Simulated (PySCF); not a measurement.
**Working with the constants of CmSi**

PBEsol constants of CmSi, 2S+1 = 11, about 7.1 electrons in the 5f shell (Mulliken) (Cm ANO-RCC-VDZP, Si ANO-RCC-VDZP; spin-free X2C with a Gaussian nucleus (PySCF 2.14); masses 247.0703 and 27.9769 u):

- ωe: 285.5 cm⁻¹
- ωexe: 0.933 cm⁻¹
- Be: 0.091205 cm⁻¹
- αe: 0.000378 cm⁻¹
- De to Cm (5f7 6d1 7s2) + Si: 3.17 eV

Task: What force constant and bond length do these constants imply?

Result: Reduced mass μred = 25.131 u; k = 5.8918×10⁻⁷·μred·ωe² (u, cm⁻¹, mdyn/Å) = 1.21 mdyn/Å; Re = √(16.8576/(μred·Be)) (u, cm⁻¹, Å) = 2.712 Å.

Task: Estimate the centrifugal constant D from the Kratzer relation and find the Dunham coefficient a1.

Result: D = 4Be³/ωe² = 3.72e-08 cm⁻¹; a1 = −1 − αeωe/(6Be²) = -3.16.

Spin–orbit coupling is left out, which matters for elements this heavy, above all for dissociation energies. With d or f electrons several states lie close, and the lowest PBE0 determinant need not be the measured ground state.
